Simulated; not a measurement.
The numbers below are computed, except where a source is named.
Ionisation of Rf3+, [Rn] 5f14 7s1, to Rf4+, [Rn] 5f14, under several functionals. Dirac Kohn-Sham, spin-unpolarised, spherical densities, point nucleus; a radial shooting solver on a logarithmic mesh with Libxc functionals.

functional                                        E(Rf3+) (hartree)  Exc (hartree)  IE (eV)  -e(HOMO) (eV)  <r> HOMO (bohr)  IE error (eV)
OLYP                                                    -38789.0647      -618.0981   31.913         27.584            2.732         +0.043
XLYP                                                    -38780.6779      -609.4119   32.361         28.189            2.712         +0.491
exchange-only B88                                       -38773.2600      -601.9462   31.286         27.289            2.723         -0.584
LDA (Slater exchange, Perdew-Wang correlation)          -38758.4379      -586.9879   32.347         28.419            2.685         +0.477
LDA (Slater exchange, Perdew-Zunger correlation)        -38758.4541      -587.0046   32.353         28.425            2.685         +0.483

NIST Atomic Spectra Database: 31.87 eV (theoretical). Closest: OLYP. The Delta-SCF values span 1.07 eV, the total energies 30.63 hartree. The highest occupied level is 7s1/2. Spin polarisation and multiplet splitting are left out, so open shells lie too high by an amount that depends on their filling.

Beside tabulated values, note that spin-unpolarised runs miss the spin-polarisation part of the exchange energy of open shells.

Run times: 10 timed runs behind this needed 0.23 to 0.25 s of wall time each (median 0.24 s), on one thread (processor not recorded).
